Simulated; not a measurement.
Someone meant to run SVWN5/def2-SVP on F$_{3}$OTa, singlet, at a GFN2-xTB geometry (such geometries of metal compounds can be far from the true shape) (core potentials on Ta).

The input:
Input:
```yaml
crystal:
  periodic: [true, true, true]
  atoms:
    - {symbol: Ta, position_ang: [0.01693925, 0.00907486, -0.01955256]}
    - {symbol: O, position_ang: [1.06782099, 0.57206336, -1.23255967]}
    - {symbol: F, position_ang: [0.97007396, -0.95600876, 1.21861489]}
    - {symbol: F, position_ang: [-1.26946365, -1.06429425, -0.77185379]}
    - {symbol: F, position_ang: [-0.78718062, 1.43819507, 0.80744046]}
basis:
  gaussian:
    orbitals: def2-SVP
hamiltonian:
  xc: {name: SVWN5}
```

The log (banner, timings and long lists left out):

```
Error: YAML parse error: error: line 2 column 3: crystal: missing field `lattice` (a structure is typed as `lattice` and `atoms`, a molecule's as `atoms` in Å alone, or read from a run's directory, `checkpoint`)
 --> <input>:2:3
  |
1 | crystal:
2 |   periodic: [true, true, true]
  |   ^ crystal: missing field `lattice` (a structure is typed as `lattice` and `atoms`, a molecule's as `atoms` in Å alone, or read from a run's directory, `checkpoint`)
3 |   atoms:
4 |     - {symbol: Ta, position_ang: [0.01693925, 0.00907486, -0.019552…
  |
```

What went wrong, and how is it mended?

periodic was left true beside a Gaussian basis. The program stops before any SCF cycle: `Error: YAML parse error: error: line 2 column 3: crystal: missing field 'lattice' (a structure is typed as 'lattice' and 'atoms', a molecule's as 'atoms' in Å alone, or read from a run's directory, 'checkpoint')`. Mend: periodic: [false, false, false].
```diff
 crystal:
-  periodic: [true, true, true]
+  periodic: [false, false, false]
   atoms:
```
The mended run converges to -429.24956 Eh.
